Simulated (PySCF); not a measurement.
InCl2Ph, C₆H₅Cl₂In.
Cartesian coordinates in Å at the PBE0-D3(BJ)/def2-SVP level; atoms count from 1:
```xyz
14
C6H5Cl2In angstrom
In     1.4616    2.3405    0.1140
Cl     3.7898    2.4339    0.3711
Cl     0.5782    4.5091    0.0476
C      0.3267    0.5399    0.0101
C      0.0302   -0.1556    1.1894
C     -0.7053   -1.3398    1.1409
C     -1.1421   -1.8408   -0.0840
C     -0.8496   -1.1537   -1.2608
C     -0.1222    0.0357   -1.2168
H      0.3658    0.2157    2.1622
H     -0.9353   -1.8725    2.0669
H     -1.7146   -2.7705   -0.1209
H     -1.1916   -1.5443   -2.2226
H      0.0889    0.5585   -2.1539
```

Probes without a nucleus sit at each ring's centroid and 1 Å off its mean plane on both sides; NICS is minus the shielding there, NICSzz its component along the normal. Level: GIAO KT2/pcSseg-1 (def2-TZVP on In) (PySCF, non-relativistic apart from core potentials, gas phase) on the PBE0-D3(BJ)/def2-SVP geometry, one conformer. Atoms past krypton carry core potentials. Spin–orbit coupling is left out although an atom past zinc is present.

Ring bond lengths (Å): C4–C5 1.401, C5–C6 1.395, C6–C7 1.394, C7–C8 1.394, C8–C9 1.395, C9–C4 1.400.

**Question.** Give the NICS values of each ring in ppm.

**Answer.** 
| ring | type | NICS(0) | NICS(1), two faces | NICS(1)zz, two faces | rms pucker (Å) | centre to ring atoms, mean (Å) |
| --- | --- | --- | --- | --- | --- | --- |
| C4–C5–C6–C7–C8–C9 | 6-membered carbocycle | -8.4 | -10.7 / -10.7 | -26.8 / -26.8 | 0.00 | 1.40 |

**Question.** What can be read from them?

**Answer.** 
- C4–C5–C6–C7–C8–C9: mean NICS(1)zz -26.8 ppm, shielded.

**Question.** At the second NICS(1) probe listed for ring C4–C5–C6–C7–C8–C9, 1 Å off the ring, what do the in-plane components average?

**Answer.** The isotropic value is a third of the trace: (3 × -10.7 − (-26.8))/2 = -2.6 ppm.

**Question.** List the ring angles.

**Answer.** 
- C4–C5–C6–C7–C8–C9: C4 119.4°, C5 120.3°, C6 120.1°, C7 119.9°, C8 120.2°, C9 120.1°; sum 720.0° against 720° for a flat convex ring.

**Question.** What are the shieldings of the ring atoms and their hydrogens in the same run (means over atoms taken as equivalent)?

**Answer.** 
```tsv
atoms	environment	σ isotropic (ppm)
C4	carbon bonded to 2 C and In	42.2
C5 (×2)	carbon bonded to 2 C and H	53.6
C6 (×2)	carbon bonded to 2 C and H	57.3
C7	carbon bonded to 2 C and H	56.9
H10 (×2)	hydrogen on carbon	24.07
H11 (×2)	hydrogen on carbon	23.93
H12	hydrogen on carbon	23.88
```

**Question.** How do the values depend on the level or the medium?

**Answer.** 
```csv
level,"NICS(0), C4–C5–C6–C7–C8–C9","mean NICS(1)zz, C4–C5–C6–C7–C8–C9"
"KT2/pcSseg-1 (def2-TZVP on In), gas",-8.4,-26.8
"PBE0/pcSseg-1 (def2-TZVP on In), gas",-8.4,-28.1
```

The geometry is the same throughout.

Wall-clock times with 14 atoms in the input: PBE0/pcSseg-1 In:def2-TZVP NMR shielding, 45 s; KT2/pcSseg-1 In:def2-TZVP NMR shielding, 47 s. They ran on one thread of Arm Neoverse V2. The times give a sense of scale, and aren't a controlled comparison. The hosts were shared with other jobs, which can slow a run.
